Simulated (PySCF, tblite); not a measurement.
Isomers of C5H10N2OSi, one GFN2-xTB conformer each. Single-point energies are computed at PBE0/pcSseg-1 (PySCF, gas phase, no added dispersion term), electronic only.

Task: Rank them by PBE0/pcSseg-1 energy, lowest first (kcal/mol).
A. `[CH3:1][NH:2][SiH2:3]/[CH:4]=[C:5](/[C:6]#[N:7])[O:8][CH3:9]` with C1–N2–Si3–C4 -178°, N2–Si3–C4–C5 178°, C4–C5–O8–C9 -178°
B. `[CH3:1][CH2:2][N:3]([SiH2:4][C:5]#[N:6])[C:7]([CH3:8])=[O:9]` with C1–C2–N3–Si4 83°, C2–N3–Si4–C5 -108°, C2–N3–C7–C8 -5°
C. `[CH2:1]=[N:2]/[CH:3]=[N:4]\[SiH2:5][C:6](=[CH2:7])[O:8][CH3:9]` with C1–N2–C3–N4 66°, C3–N4–Si5–C6 -117°, N4–Si5–C6–C7 7°, Si5–C6–O8–C9 179°
D. `[CH3:1][N:2]([CH:3]=[O:4])[C@@H:5]1[CH:6]=[N:7][SiH2:8][CH2:9]1` with C1–N2–C3–O4 -178°, C1–N2–C5–C6 51°
E. `[H]/[N:1]=[CH:2]\[C@@H:3]([NH:4][CH:5]=[O:6])[C@@H:7]1[CH2:8][SiH2:9]1` with N1–C2–C3–N4 9°, C2–C3–N4–C5 -123°, C3–N4–C5–O6 5°, C2–C3–C7–C8 166°

Result: B (0.0), D (15.9), A (46.0), E (50.5), C (63.9).

As drawn, the lowest has a C=O bond, a C≡N group and a C(=O)–N unit, which the highest lacks; the highest has a C=N bond and a C=C bond outside aromatic rings, which the lowest lacks. GFN2-xTB itself gives, in the same order: 1.6, 0.0, 37.7, 55.1, 42.8. GFN2-xTB puts CN(C=O)[C@@H]1C=N[SiH2]C1 lowest instead; measured from each level's own lowest isomer, the values differ by up to 21.1 kcal/mol (C=N/C=N\[SiH2]C(=C)OC: 42.8 against 63.9).

Task: Which frontier levels, dipoles and rotational constants go with these structures?

Result: 
```
                             SMILES  HOMO (eV, PBE0/pcSseg-1)  LUMO (eV)  dipole (D)       A, B, C (MHz)
               CCN([SiH2]C#N)C(C)=O                     -7.97      -0.42        6.40   1739, 1110, 898.9
          CN(C=O)[C@@H]1C=N[SiH2]C1                     -6.97      -0.70        3.17  2923, 860.8, 820.7
               CN[SiH2]/C=C(/C#N)OC                     -6.77      -1.51        2.49  3226, 597.7, 510.8
[H]/N=C\[C@@H](NC=O)[C@@H]1C[SiH2]1                     -7.15      -0.17        3.64   1749, 1000, 722.4
              C=N/C=N\[SiH2]C(=C)OC                     -6.64      -1.42        3.03  3153, 630.5, 628.3
```

Task: What happens when harmonic zero-point energies from GFN2-xTB frequencies are added?

Result: 
```tsv
SMILES	ZPE (kcal/mol)	electronic (kcal/mol)	with ZPE (kcal/mol)
CCN([SiH2]C#N)C(C)=O	90.1	0.0	0.0
CN(C=O)[C@@H]1C=N[SiH2]C1	90.5	15.9	16.4
CN[SiH2]/C=C(/C#N)OC	88.5	46.0	44.5
[H]/N=C\[C@@H](NC=O)[C@@H]1C[SiH2]1	89.6	50.5	50.0
C=N/C=N\[SiH2]C(=C)OC	87.4	63.9	61.2
```

The zero-point energies span 3.1 kcal/mol. The order is unchanged.

Wall times with 19 atoms in the input: PBE0/pcSseg-1 NMR shielding in PySCF (5 runs), 31 to 93 s each. They ran on one thread of various Arm Neoverse processors. Each time covers all that its run computed. The hosts were shared with other jobs.
